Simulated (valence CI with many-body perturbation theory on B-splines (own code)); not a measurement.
# E1 line list for Sg¹⁰⁰⁺

Method: configuration interaction combined with many-body perturbation theory (CI+MBPT): four valence electrons over a frozen Dirac-Fock core [He], a basis of 11 s, 11 p, 10 d, 8 f, 5 g, 2 h functions for each j, with the one-electron correlation potential Σ1 (screened to all orders), the two-electron term Σ2, the three-electron term Σ3, Breit, model QED; selected single and double excitations, second order for the rest, scaled by the run's own slope (own B-spline code, finite nucleus).

No measured spectrum was set against this ion. As an estimate, large intervals hold to a few tenths of a per cent, small ones and those within an open d or f shell to about a per cent. Among the levels kept, up to 1400 cm⁻¹ of a level comes from second order outside the variational space, and about a tenth of that is noise between levels of different J, which matters for small intervals.

Lines 201 to 250 of 600 in falling wavelength, among levels below 38296 eV, chosen from the strongest by gf and those to the six lowest levels. Wavelengths and rates use the calculated energies. Electric multipoles are in the length gauge, E1 and E2 with the static RPA response of the core. Weak lines are less certain than strong ones. Lines between different terms over intervals too small for the method are left out, as are lines whose strength nearly cancels.

Levels are named by their leading jj configuration (3d3/2^4 stands for four electrons in 3d with j = 3/2), which in mixed levels can hold well under half, so a name can repeat and another be missing. Letters in brackets count levels of one name in rising energy.

| λ vac (Å) | Upper | Lower | A (s⁻¹) | S (a.u.) |
| --- | --- | --- | --- | --- |
| 2.027 | (2s^2 2p1/2 4s) J=0 | (2s^2 2p1/2 3p3/2) J=1 | 4.28e+14 | 1.76e-03 |
| 2.026 | (2s^2 2p1/2 4s) J=1 | (2s^2 2p1/2 3p3/2) J=1 | 7.10e+13 | 8.74e-04 |
| 2.025 | (2s 2p1/2^2 4s) J=0 | (2s 2p1/2^2 3p3/2) J=1 | 4.27e+14 | 1.75e-03 |
| 2.025 | (2s^2 2p1/2 4s) J=1 | (2s^2 2p1/2 3p3/2) J=2 | 3.58e+14 | 4.40e-03 |
| 1.893 | (2s 2p1/2^2 4p3/2) J=1 | (2s 2p1/2^2 3d5/2) J=2 | 6.10e+13 | 6.13e-04 |
| 1.890 | (2s^2 2p1/2 4p3/2) J=1 | (2s^2 2p1/2 3d5/2) J=2 | 6.09e+13 | 6.09e-04 |
| 1.889 | (2s^2 2p1/2 4p3/2) J=2 | (2s^2 2p1/2 3d5/2) J=3 | 5.66e+13 | 9.41e-04 |
| 1.888 | (2s 2p1/2^2 4p3/2) J=2 | (2s 2p1/2^2 3d5/2) J=3 | 5.52e+13 | 9.16e-04 |
| 1.816 | (2s 2p1/2^2 4f5/2) J=2 | (2s 2p1/2^2 3d5/2) J=2 | 8.09e+13 | 1.19e-03 |
| 1.810 | (2s^2 2p1/2 4f5/2) J=3 | (2s^2 2p1/2 3d5/2) J=3 | 8.74e+13 | 1.79e-03 |
| 1.810 | (2s^2 2p1/2 4f5/2) J=2 | (2s^2 2p1/2 3d5/2) J=2 | 8.46e+13 | 1.24e-03 |
| 1.810 | (2s 2p1/2^2 4f5/2) J=3 | (2s 2p1/2^2 3d5/2) J=3 | 8.87e+13 | 1.82e-03 |
| 1.789 | (2s 2p1/2^2 4f7/2) J=3 | (2s 2p1/2^2 3d5/2) J=2 | 1.35e+15 | 2.67e-02 |
| 1.783 | (2s^2 2p1/2 4f7/2) J=3 | (2s^2 2p1/2 3d5/2) J=2 | 1.33e+15 | 2.60e-02 |
| 1.783 | (2s^2 2p1/2 4f7/2) J=4 | (2s^2 2p1/2 3d5/2) J=3 | 1.41e+15 | 3.55e-02 |
| 1.783 | (2s^2 2p1/2 4f7/2) J=3 | (2s^2 2p1/2 3d5/2) J=3 | 6.80e+13 | 1.33e-03 |
| 1.783 | (2s 2p1/2^2 4f7/2) J=4 | (2s 2p1/2^2 3d5/2) J=3 | 1.42e+15 | 3.57e-02 |
| 1.782 | (2s 2p1/2^2 4f7/2) J=3 | (2s 2p1/2^2 3d5/2) J=3 | 6.93e+13 | 1.36e-03 |
| 1.751 | (2s^2 2p1/2 4f7/2) J=3 | (2s 2p1/2^2 3p3/2) J=2 | 2.15e+13 | 4.00e-04 |
| 1.716 | (2s 2p1/2^2 4d3/2) J=1 | (2s 2p1/2^2 3p3/2) J=1 | 1.10e+14 | 8.25e-04 |
| 1.712 | (2s 2p1/2^2 4d3/2) J=2 | (2s 2p1/2^2 3p3/2) J=2 | 1.21e+14 | 1.50e-03 |
| 1.711 | (2s^2 2p1/2 4d3/2) J=2 | (2s^2 2p1/2 3p3/2) J=2 | 1.19e+14 | 1.47e-03 |
| 1.709 | (2s^2 2p1/2 4d3/2) J=1 | (2s^2 2p1/2 3p3/2) J=1 | 1.10e+14 | 8.11e-04 |
| 1.683 | (2s^2 2p1/2 4f5/2) J=2 | (2s^2 2p1/2 3d3/2) J=1 | 1.27e+15 | 1.49e-02 |
| 1.681 | (2s 2p1/2^2 4f5/2) J=3 | (2s 2p1/2^2 3d3/2) J=2 | 1.41e+15 | 2.32e-02 |
| 1.680 | (2s 2p1/2^2 4f5/2) J=2 | (2s 2p1/2^2 3d3/2) J=2 | 1.52e+14 | 1.78e-03 |
| 1.680 | (2s 2p1/2^2 4f5/2) J=2 | (2s 2p1/2^2 3d3/2) J=1 | 1.29e+15 | 1.51e-02 |
| 1.677 | (2s^2 2p1/2 4f5/2) J=3 | (2s^2 2p1/2 3d3/2) J=2 | 1.41e+15 | 2.30e-02 |
| 1.677 | (2s^2 2p1/2 4f5/2) J=2 | (2s^2 2p1/2 3d3/2) J=2 | 1.42e+14 | 1.65e-03 |
| 1.662 | (2s 2p1/2^2 4d5/2) J=2 | (2s 2p1/2^2 3p3/2) J=1 | 6.39e+14 | 7.24e-03 |
| 1.660 | (2s 2p1/2^2 4d5/2) J=3 | (2s 2p1/2^2 3p3/2) J=2 | 7.02e+14 | 1.11e-02 |
| 1.659 | (2s^2 2p1/2 4d5/2) J=2 | (2s^2 2p1/2 3p3/2) J=1 | 6.39e+14 | 7.20e-03 |
| 1.658 | (2s 2p1/2^2 4d5/2) J=2 | (2s 2p1/2^2 3p3/2) J=2 | 6.67e+13 | 7.50e-04 |
| 1.658 | (2s^2 2p1/2 4d5/2) J=2 | (2s^2 2p1/2 3p3/2) J=2 | 7.16e+13 | 8.05e-04 |
| 1.658 | (2s^2 2p1/2 4d5/2) J=3 | (2s^2 2p1/2 3p3/2) J=2 | 7.13e+14 | 1.12e-02 |
| 1.614 | (2s^2 2p3/2^2) J=2 | (2s 2p1/2^2 2p3/2) J=1 | 2.38e+12 | 2.47e-05 |
| 1.591 | (2s^2 2p3/2^2) J=0 | (2s 2p1/2^2 2p3/2) J=1 | 5.08e+12 | 1.01e-05 |
| 1.583 | (2s^2 2p3/2^2) J=2 | (2s 2p1/2^2 2p3/2) J=2 | 2.52e+12 | 2.46e-05 |
| 1.444 | (2s 2p1/2^2 4s) J=1 | (2s 2p1/2^2 3p1/2) J=1 | 7.43e+13 | 3.31e-04 |
| 1.440 | (2s^2 2p1/2 4s) J=1 | (2s^2 2p1/2 3p1/2) J=1 | 8.08e+13 | 3.57e-04 |
| 1.419 | (2s 2p1/2^2 4p1/2) J=1 | (2s 2p1/2^2 3s) J=0 | 1.86e+14 | 7.86e-04 |
| 1.412 | (2s 2p1/2 2p3/2^2) J=2 [a] | (2s^2 2p1/2 2p3/2) J=2 | 2.46e+12 | 1.71e-05 |
| 1.410 | (2s 2p1/2 2p3/2^2) J=2 [a] | (2s^2 2p1/2 2p3/2) J=1 | 1.52e+14 | 1.05e-03 |
| 1.407 | (2s^2 2p1/2 4p1/2) J=1 | (2s^2 2p1/2 3s) J=1 | 3.76e+14 | 1.55e-03 |
| 1.406 | (2s^2 2p1/2 4p1/2) J=1 | (2s^2 2p1/2 3s) J=0 | 2.10e+14 | 8.65e-04 |
| 1.406 | (2s 2p1/2^2 4p1/2) J=0 | (2s 2p1/2^2 3s) J=1 | 4.94e+14 | 6.79e-04 |
| 1.406 | (2s 2p1/2^2 4p1/2) J=1 | (2s 2p1/2^2 3s) J=1 | 3.51e+14 | 1.45e-03 |
| 1.406 | (2s 2p1/2 2p3/2^2) J=3 | (2s^2 2p1/2 2p3/2) J=2 | 1.49e+14 | 1.43e-03 |
| 1.402 | (2s^2 2p1/2 4p1/2) J=0 | (2s^2 2p1/2 3s) J=1 | 5.90e+14 | 8.02e-04 |
| 1.401 | (2s 2p1/2 2p3/2 3p3/2) J=1 [b] | (2s^2 2p1/2 3p3/2) J=2 | 6.85e+13 | 2.79e-04 |

The run behind this took 2.3 min of wall time on one thread of Intel Xeon Platinum 8259CL (Skylake/Cascade Lake). The host was shared, so the time is rough.
